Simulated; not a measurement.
Results of a calculation; reference values are marked as such.
Bk, configuration [Rn] 5f9 7s2.

Level of theory: non-relativistic Kohn-Sham, LDA (Slater exchange, Perdew-Wang correlation), spin-unpolarised, spherical densities, point nucleus; relativity is left out, which matters for an element this heavy (a radial shooting solver on a logarithmic mesh with Libxc functionals).

Energy parts (eV):
| part | energy |
|---|---|
| total | -791685.14 |
| kinetic | 791476.95 |
| electron-nucleus | -1878886.41 |
| Hartree | 308359.17 |
| exchange-correlation | -12634.85 |

Orbitals (lengths in bohr, moments of r in powers of bohr; r(90%) holds 90 % of the orbital's charge):
1s: occ. 2; eigenvalue (eV) -112067.6; <1/r> 96.40; <r^4> 2.651e-07; r(90%) 0.0277
2s: occ. 2; eigenvalue (eV) -19646.78; <1/r> 22.91; <r^4> 0.00004111; r(90%) 0.0996
2p: occ. 6; eigenvalue (eV) -19047.61; <1/r> 22.97; <r^4> 0.00002538; r(90%) 0.0884
3s: occ. 2; eigenvalue (eV) -5033.919; <1/r> 9.064; <r^4> 0.001301; r(90%) 0.235
3p: occ. 6; eigenvalue (eV) -4736.346; <1/r> 9.035; <r^4> 0.001121; r(90%) 0.227
3d: occ. 10; eigenvalue (eV) -4178.549; <1/r> 8.994; <r^4> 0.0007070; r(90%) 0.203
4s: occ. 2; eigenvalue (eV) -1300.454; <1/r> 4.147; <r^4> 0.02423; r(90%) 0.485
4p: occ. 6; eigenvalue (eV) -1160.414; <1/r> 4.075; <r^4> 0.02461; r(90%) 0.488
4d: occ. 10; eigenvalue (eV) -898.0551; <1/r> 3.935; <r^4> 0.02482; r(90%) 0.491
4f: occ. 14; eigenvalue (eV) -532.0805; <1/r> 3.718; <r^4> 0.02341; r(90%) 0.486
5s: occ. 2; eigenvalue (eV) -281.2501; <1/r> 1.962; <r^4> 0.4042; r(90%) 0.977
5p: occ. 6; eigenvalue (eV) -225.1052; <1/r> 1.873; <r^4> 0.4816; r(90%) 1.02
5d: occ. 10; eigenvalue (eV) -125.8779; <1/r> 1.673; <r^4> 0.7586; r(90%) 1.15
5f: occ. 9; eigenvalue (eV) -11.3444; <1/r> 1.185; <r^4> 5.103; r(90%) 1.79
6s: occ. 2; eigenvalue (eV) -37.4099; <1/r> 0.8140; <r^4> 11.50; r(90%) 2.26
6p: occ. 6; eigenvalue (eV) -22.2622; <1/r> 0.7117; <r^4> 20.52; r(90%) 2.62
7s: occ. 2; eigenvalue (eV) -3.4011; <1/r> 0.2656; <r^4> 923.1; r(90%) 6.82

The highest occupied level is 7s at -3.401 eV. The density falls to 0.001 e/bohr^3 at r = 5.43 bohr. Summed over all electrons, <r^2> = 106.3 bohr^2, which gives a Langevin (diamagnetic) susceptibility term of -84.2 x 10^-6 cm^3/mol.

Time and hardware: the run behind this took 0.15 s on one thread (processor not recorded).
